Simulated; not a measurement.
Reactions of `CN(C)[NH][Ga]([CH3])[CH3]`.

Calculated with an electronic-structure code (gas phase, PBE0-D4/def2-TZVP geometries, no zero-point term in ΔE). CCSD(T)/CBS is the MP2 limit (def2-TZVPP, def2-QZVPP) plus CCSD(T) − MP2 in def2-TZVPP, frozen cores. This one scheme is used for every species, atoms too. No spin–orbit coupling; open shells (•) take unrestricted orbitals. Spin–orbit coupling would lower the free atoms: a little for C; clearly for Ga. def2 core potentials past Kr. For Ga, Te outer-core shells are correlated without core-valence functions, so the limit isn't a true one: a few kJ/mol of doubt a bond, and 10 to 20 or more in all where bonds break to atoms. Scalar relativity is left out up to krypton. Each species was taken in one conformer, which may not be the lowest.

Question: Order these by ΔE at CCSD(T)/CBS, lowest first. (Best estimate.)
A. `CN(C)[NH][Ga]([CH3])[CH3]` + H₂Te → `[CH3][Ga]([CH3])[TeH]` + `CN(C)N`
B. `CN(C)[NH][Ga]([CH3])[CH3]` + `O[SiH3]` → `[CH3][Ga]([CH3])[O][SiH3]` + `CN(C)N`
C. `CN(C)[NH][Ga]([CH3])[CH3]` + H₂O → `[CH3][Ga]([CH3])[OH]` + `CN(C)N`
D. `CN(C)[NH][Ga]([CH3])[CH3]` + H–F → `[CH3][Ga]([CH3])[F]` + `CN(C)N`
E. `CN(C)[NH][Ga]([CH3])[CH3]` → 4 C• + Ga• + 13 H• + 2 N•
F. `CN(C)[NH][Ga]([CH3])[CH3]` + NH₃ → `[CH3][Ga]([CH3])[NH2]` + `CN(C)N`

Answer: A (-17.3 kcal/mol), D (-11.7 kcal/mol), B (-9.1 kcal/mol), C (-3.6 kcal/mol), F (+0.9 kcal/mol), E (+1726.3 kcal/mol).

Largest T1 diagnostic: 0.013, for Ga•.

Wall-clock times of runs on species here (2 to 20 atoms): PBE0-D4/def2-TZVPP single point (12 runs), 0.15 to 4.6 s each on 2 to 4 threads, plus one NVIDIA H100 GPU for 2 of the runs; PBE0-D4/def2-TZVP vibrational analysis (10 runs), 0.8 s to 3 min each on 2 to 4 threads, plus one NVIDIA H100 GPU for one of the runs. The processor was AMD EPYC 7R13 (where recorded). Some hosts and some GPUs were shared with other jobs. The program was a development build.
